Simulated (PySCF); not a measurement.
PBE against PBE0 for molecules with a metal or metalloid centre: dipole moment.

Values in D, from PySCF. Where two bases are given, the first is that of PBE. PBE0 is a level with its own limits.

| system | basis | PBE | PBE0 | PBE − PBE0 |
|---|---|---|---|---|
| In(H)2(NH2) singlet | def2-TZVP | 0.68 | 0.47 | 0.22 |
| C[Si](C)(O)/C=C/[Si](O)(O)O singlet | def2-SVP | 0.83 | 0.92 | -0.09 |
| C[SiH2]/C=C/[Si](C)(O)O singlet | def2-SVP | 1.33 | 1.23 | 0.10 |
| Ge(Me)2(Et)(Vi) singlet | def2-SVP | 0.27 | 0.22 | 0.05 |
| In(Br)(Me)2 singlet | def2-TZVP | 3.64 | 3.77 | -0.13 |
| CO[Si](C#C[SiH3])(OC)OC singlet | def2-SVP | 1.20 | 1.27 | -0.07 |
| Mg(iPr)(SMe) singlet | def2-TZVP | 2.98 | 3.26 | -0.28 |
| Si(Cl)(H)(I)2 singlet | def2-TZVP | 0.55 | 0.62 | -0.07 |
| CO[Si](C)(OC)O[SiH3] singlet | def2-SVP | 1.10 | 1.28 | -0.18 |
| Si(Me)(Vi)2(OH) singlet | def2-SVP | 1.26 | 1.28 | -0.03 |
| Si(OH)(OMe)(SMe)2 singlet | def2-SVP | 0.94 | 0.96 | -0.02 |
| Sn(OMe)2(SMe)2 singlet | def2-SVP | 0.67 | 0.74 | -0.08 |
| Ga(OMe)2(OiPr) singlet | def2-SVP | 0.29 | 0.30 | -0.02 |
| Sn(H)(Vi)3 singlet | def2-SVP | 0.58 | 0.58 | 0.00 |
| Al(H)(OMe)(NH2) singlet | def2-TZVP | 1.82 | 1.81 | 0.01 |
| C[Si](C)(C)[SiH2][SiH](Cl)Cl singlet | def2-SVP | 1.99 | 2.09 | -0.10 |
| Ge(OMe)2(SiH3)2 singlet | def2-SVP | 1.47 | 1.71 | -0.25 |
| B(H)(Me)2(OH2) singlet | def2-TZVP | 3.67 | 3.71 | -0.04 |
| Ge(I)(OH) singlet | def2-TZVP | 2.92 | 3.09 | -0.17 |
| Ge(Me)(SH)3 singlet | def2-TZVP | 0.82 | 0.85 | -0.03 |
| B(SiH3)3 singlet | def2-TZVP | 0.07 | 0.11 | -0.03 |
| Si(F)2(GeH3)2 singlet | def2-TZVP | 1.58 | 1.73 | -0.15 |
| Ge(F)(SH)3 singlet | def2-TZVP | 0.04 | 0.07 | -0.03 |
| Sn(SH)2 singlet | def2-TZVP | 2.94 | 3.17 | -0.23 |

**Question.** What do these rows say about the size and sign of the difference from PBE0?

**Answer.** The mean difference from PBE0 is -0.07 D (median -0.06) and the mean absolute one 0.10 D (median 0.07); PBE lies above in 5 and below in 19 of 24 cases. It is closest for Sn(H)(Vi)3 singlet (0.00), Al(H)(OMe)(NH2) singlet (0.01), Ga(OMe)2(OiPr) singlet (-0.02) and furthest off for Mg(iPr)(SMe) singlet (-0.28), Ge(OMe)2(SiH3)2 singlet (-0.25), Sn(SH)2 singlet (-0.23).
